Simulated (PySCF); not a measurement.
Isomers of C3H10N2OSi2.

All values: PBE0/pcSseg-1 (PySCF) at GFN2-xTB geometries, gas phase, one conformer each.

Question: Rank by the highest IAO charge on any atom, lowest value first.
A. `[N:1]#[C:2][SiH2:3][CH2:4][CH2:5][NH:6][SiH2:7][OH:8]` with C2–Si3–C4–C5 41°, Si3–C4–C5–N6 41°, C4–C5–N6–Si7 -156°, C5–N6–Si7–O8 173°, N6–Si7–O8–H -61°
B. `[H]/[N:1]=[CH:2]\[CH2:3][C:4](=[O:5])[Si@@H:6]([NH2:7])[SiH3:8]` with N1–C2–C3–C4 -106°, C2–C3–C4–O5 -78°, C3–C4–Si6–N7 163°, C4–Si6–N7–H 16° and 162°
C. `[CH2:1]=[N:2][SiH2:3][Si@H:4]([N:5]=[CH2:6])[O:7][CH3:8]` with C1–N2–Si3–Si4 -116°, N2–Si3–Si4–N5 -118°, Si3–Si4–N5–C6 100°, Si3–Si4–O7–C8 166°
D. `[CH3:1][Si@@H:2]1[NH:3][CH2:4][SiH2:5][N:6]1[CH:7]=[O:8]` with Si5–N6–C7–O8 0°, C1–Si2–N3–C4 -139°, Si2–N3–C4–Si5 23°, N3–C4–Si5–N6 -13°, C4–Si5–N6–C7 -179°

Answer: B (+0.700 e), C (+0.972 e), A (+1.122 e), D (+1.148 e).

Question: Rank by LUMO energy, highest first.
A. `[CH3:1][Si@@H:2]1[NH:3][CH2:4][SiH2:5][N:6]1[CH:7]=[O:8]` with Si5–N6–C7–O8 0°, C1–Si2–N3–C4 -139°, Si2–N3–C4–Si5 23°, N3–C4–Si5–N6 -13°, C4–Si5–N6–C7 -179°
B. `[CH2:1]=[N:2][SiH2:3][Si@H:4]([N:5]=[CH2:6])[O:7][CH3:8]` with C1–N2–Si3–Si4 -116°, N2–Si3–Si4–N5 -118°, Si3–Si4–N5–C6 100°, Si3–Si4–O7–C8 166°
C. `[H]/[N:1]=[CH:2]\[CH2:3][C:4](=[O:5])[Si@@H:6]([NH2:7])[SiH3:8]` with N1–C2–C3–C4 -106°, C2–C3–C4–O5 -78°, C3–C4–Si6–N7 163°, C4–Si6–N7–H 16° and 162°
D. `[N:1]#[C:2][SiH2:3][CH2:4][CH2:5][NH:6][SiH2:7][OH:8]` with C2–Si3–C4–C5 41°, Si3–C4–C5–N6 41°, C4–C5–N6–Si7 -156°, C5–N6–Si7–O8 173°, N6–Si7–O8–H -61°

Answer: A (0.28 eV), D (-0.30 eV), B (-1.09 eV), C (-1.68 eV).

Question: Rank by the lowest Hirshfeld charge on any atom, highest value first.
A. `[N:1]#[C:2][SiH2:3][CH2:4][CH2:5][NH:6][SiH2:7][OH:8]` with C2–Si3–C4–C5 41°, Si3–C4–C5–N6 41°, C4–C5–N6–Si7 -156°, C5–N6–Si7–O8 173°, N6–Si7–O8–H -61°
B. `[CH3:1][Si@@H:2]1[NH:3][CH2:4][SiH2:5][N:6]1[CH:7]=[O:8]` with Si5–N6–C7–O8 0°, C1–Si2–N3–C4 -139°, Si2–N3–C4–Si5 23°, N3–C4–Si5–N6 -13°, C4–Si5–N6–C7 -179°
C. `[CH2:1]=[N:2][SiH2:3][Si@H:4]([N:5]=[CH2:6])[O:7][CH3:8]` with C1–N2–Si3–Si4 -116°, N2–Si3–Si4–N5 -118°, Si3–Si4–N5–C6 100°, Si3–Si4–O7–C8 166°

Answer: C (-0.234 e), B (-0.268 e), A (-0.310 e).

All values together:

```tsv
SMILES	μ (D)	HOMO (eV)	LUMO (eV)	lowest IAO charge (e)	highest IAO charge (e)	lowest Hirshfeld charge (e)	highest Hirshfeld charge (e)
[H]/N=C\CC(=O)[Si@@H](N)[SiH3]	2.11	-7.01	-1.68	-0.841 (N)	+0.700 (Si)	-0.318 (N)	+0.292 (Si)
N#C[SiH2]CCN[SiH2]O	4.32	-7.38	-0.30	-0.789 (O)	+1.122 (Si)	-0.310 (O)	+0.421 (Si)
C[Si@@H]1NC[SiH2]N1C=O	4.22	-6.95	0.28	-0.746 (C)	+1.148 (Si)	-0.268 (O)	+0.434 (Si)
C=N[SiH2][Si@H](N=C)OC	1.44	-6.84	-1.09	-0.646 (O)	+0.972 (Si)	-0.234 (N/O)	+0.351 (Si)
```

Conformers: `[H]/[N:1]=[CH:2]\[CH2:3][C:4](=[O:5])[Si@@H:6]([NH2:7])[SiH3:8]` with N1–C2–C3–C4 -106°, C2–C3–C4–O5 -78°, C3–C4–Si6–N7 163°, C4–Si6–N7–H 16° and 162°; `[N:1]#[C:2][SiH2:3][CH2:4][CH2:5][NH:6][SiH2:7][OH:8]` with C2–Si3–C4–C5 41°, Si3–C4–C5–N6 41°, C4–C5–N6–Si7 -156°, C5–N6–Si7–O8 173°, N6–Si7–O8–H -61°; `[CH3:1][Si@@H:2]1[NH:3][CH2:4][SiH2:5][N:6]1[CH:7]=[O:8]` with Si5–N6–C7–O8 0°, C1–Si2–N3–C4 -139°, Si2–N3–C4–Si5 23°, N3–C4–Si5–N6 -13°, C4–Si5–N6–C7 -179°; `[CH2:1]=[N:2][SiH2:3][Si@H:4]([N:5]=[CH2:6])[O:7][CH3:8]` with C1–N2–Si3–Si4 -116°, N2–Si3–Si4–N5 -118°, Si3–Si4–N5–C6 100°, Si3–Si4–O7–C8 166°.

Cost: 4 timed runs behind this (PBE0/pcSseg-1 NMR shielding; inputs of 18 atoms) took 39 to 64 s of wall time each, on one thread of various Arm Neoverse processors. The hosts were shared, so the times are rough.
